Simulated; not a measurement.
Reactions of `[AlH2][SiH2]O[SiH3]`.

Computed with an electronic-structure code on PBE0-D4/def2-TZVP structures; ΔE is electronic, products minus reactants. CCSD(T)/CBS adds triple-zeta CCSD(T) − MP2 to the extrapolated MP2 energy (def2 sets, frozen cores). This one scheme is used for every species. Functionals use def2-TZVPP. Scalar relativity is left out up to krypton. Each species was taken in one conformer, which may not be the lowest.

| reaction | PBE-D4 (eV) | MP2/CBS(def2) (eV) | CCSD/CBS(def2) (eV) | CCSD(T)/CBS(def2) (eV) |
| --- | --- | --- | --- | --- |
| `[AlH2][SiH2]O[SiH3]` + `N=CS` → `[SiH3]/N=C\S` + `O[SiH2][AlH2]` | 0.53 | 0.65 | 0.72 | 0.68 |
| `[AlH2][SiH2]O[SiH3]` + `[SiH3]N[SiH3]` → `[AlH2][N]([SiH3])[SiH3]` + `[SiH3]O[SiH3]` | -1.04 | -1.36 | -1.23 | -1.24 |
| `[AlH2][SiH2]O[SiH3]` + H₂S → `[SiH3]O[SiH2]S` + `[AlH3]` | -0.69 | -0.92 | -0.79 | -0.80 |
| `[AlH2][SiH2]O[SiH3]` + `[NH2][Zn][OH]` → `[NH2][Zn][O][SiH3]` + `O[SiH2][AlH2]` | -0.02 | -0.05 | -0.07 | -0.06 |
| `[AlH2][SiH2]O[SiH3]` + `OB1CC1` → `[AlH2][O]B1CC1` + `[SiH3]O[SiH3]` | -1.36 | -1.74 | -1.65 | -1.62 |

Largest T1 diagnostic: 0.017, for `[NH2][Zn][OH]`.

Wall times of runs on species here (3 to 12 atoms): PBE-D4/def2-TZVPP single point (14 runs), 0.2 to 3.6 s each; PBE0-D4/def2-TZVP vibrational analysis (11 runs), 2.9 s to 2.8 min each. They ran on 2 to 4 threads of various AMD EPYC, Arm Neoverse and Intel Xeon processors (where recorded). Some hosts were shared, so the times are rough. The program was a development build.
